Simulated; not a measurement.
Polarisability of the radon ion Rn+, [Hg] 6p5, at imaginary frequency. Calculated with a radial shooting solver on a logarithmic mesh with Libxc functionals: scalar-relativistic Kohn-Sham, exchange-only LDA, spin-polarised, spherical densities, finite nucleus; open shells are filled with parallel spins first (spin-orbit coupling, left out, can overturn this in heavy ions); Fermi nuclear charge, rms radius 5.6915 fm. Response by self-consistent Sternheimer equations with the Hartree and adiabatic exchange-only LDA kernel, the relativistic mass of each level held fixed and spin-orbit coupling left out.

w (hartree),alpha1(iw) (bohr^3)
0.00266,23.42
0.0143,23.41
0.0360,23.31
0.0697,23.00
0.118,22.25
0.186,20.77
0.280,18.29
0.413,14.86
0.605,10.96
0.892,7.334
1.35,4.491
2.12,2.523
3.59,1.235
6.94,0.4598
17.5,0.1069

Static values: alpha1 = 23.42 bohr^3 (3.471 angstrom^3; uncoupled 39.31). C6 = 241.8, triple-dipole C9 = 4008 atomic units. One-pole (London) frequency 4 C6 / (3 alpha1^2) = 0.588 hartree, against 0.532 for minus the highest occupied eigenvalue.

Cost: the calculation behind this took 1.8 s of wall time on one thread (processor not recorded).
